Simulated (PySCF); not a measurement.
# Correlation energy of P (phosphorus, neutral)

[Ne] 3s2 3p3, high-spin 4S determinant. Calculation: PySCF 2.14, in aug-cc-pwCVDZ; no relativity, point nucleus. Frozen: 1s2; 13 electrons correlated.

| level | correlation energy (mhartree) |
| --- | --- |
| CCSD | -231.39 |
| (T) | -2.99 |
| CCSD(T) | -234.38 |

Diagnostics: T1 = 0.0029, D1 = 0.0101, largest double amplitude 0.043.

Cost of the coupled-cluster step: of the order of 3 core-seconds, for 13 correlated electrons.
